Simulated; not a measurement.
Reaction (ligand exchange at a Ge–C bond): `C=N[CH](F)[GeH3]` + `OCBCl` → `ClBC[O][GeH3]` + `C=NCF`

Calculated with an electronic-structure code (gas phase, PBE0-D4/def2-TZVP geometries, no zero-point term in ΔE). CCSD(T)/CBS adds triple-zeta CCSD(T) − MP2 to the extrapolated MP2 energy (def2 sets, frozen cores). Functionals use def2-TZVPP. B3LYP here is the variant with VWN-RPA as its local correlation; programs differ in this. For Ge outer-core shells are correlated without core-valence functions, which leaves a few kJ/mol of doubt a bond. Scalar relativity is left out up to krypton. One conformer a species, not always the lowest.

| level | ΔE (eV) |
| --- | --- |
| PBE-D4 | -0.46 |
| B3LYP-D4 | -0.59 |
| ωB97X-V | -0.62 |
| B2PLYP | -0.63 |
| PBE0 | -0.52 |
| MP2/def2-TZVPP | -0.62 |
| HF/CBS(def2) | -0.85 |
| CCSD/CBS(def2) | -0.59 |

Task: What does CCSD(T)/CBS give? (Best estimate.)

Result: The calculation gave: -0.57 eV. The listed levels differ from it by 0.11, -0.02, -0.05, -0.06, 0.05, -0.05, -0.28, -0.02 eV.

Largest T1 diagnostic among the species: 0.012.

From PBE to PBE0 (25 % exact exchange), in def2-TZVPP and without D4, ΔE moves by −0.05 eV. In def2-TZVPP, CCSD(T) changes the Hartree–Fock value by +0.23 eV (the triples alone add +0.02 eV) and MP2 changes it by +0.23 eV.

CCSD(T)/CBS has its own doubt, a few kJ/mol and more with outer-core shells, so smaller differences from it don't rank the levels.

Wall times of runs on species here (8 to 11 atoms): PBE-D4/def2-TZVPP single point (4 runs), 1.4 to 2.6 s each on 2 to 4 threads; PBE0-D4/def2-TZVP vibrational analysis (2 runs), 68 to 99 s each on 2 threads. They ran on various Arm Neoverse and Intel Xeon processors. The hosts were shared, and the program was a development build.
